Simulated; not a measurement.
Spin states of [Al(Me)(OiPr)]+ ([CH3][Al+][O]C(C)C). Each multiplicity (1, 3) was relaxed separately from this start (or a copy with other small noise):

```xyz
16

Al    -0.2260     0.7411     1.5723
C     -0.0229     1.3693     3.4288
H     -0.3659     0.5330     4.1264
H     -0.7058     2.2294     3.5739
H      0.9923     1.6664     3.6738
O     -0.3475     0.2489     0.1031
C     -0.3918    -0.2691    -1.2880
C     -0.4634    -1.7917    -1.2023
C      0.8529     0.2809    -1.9942
H     -1.3430     0.1704    -1.7169
H      0.4606    -2.1543    -0.7950
H     -0.5623    -2.1896    -2.2098
H     -1.2721    -2.0570    -0.6125
H      0.8896     1.3364    -1.9624
H      1.7013    -0.1222    -1.5952
H      0.8040     0.0083    -3.1021
```

Charge 1. Energies are electronic, without zero-point terms. Only these multiplicities were tried. The multiplicity alone is fixed; the spatial state is the one that the search reached.

Task: What spin state does PBE0/def2-TZVP (unrestricted) prefer here?

Result: Singlet < triplet. The singlet lies lowest; the triplet follows 67.0 kcal/mol above it.

```tsv
state	ΔE (kcal/mol)	<S²>	point group	bonding	Hessian
singlet	0.0	0.00	C1	same bonds, linear	very flat minimum (lowest mode 7i cm⁻¹; its symmetry is not resolved)
triplet	67.0	2.01	C1	same bonds, bent, 103°	minimum
```

- singlet: distances Al1–C2 1.906 Å, Al1–O6 1.597 Å; angles at Al1 179°.
- triplet: distances Al1–C2 1.988 Å, Al1–O6 1.797 Å; angles at Al1 103°.
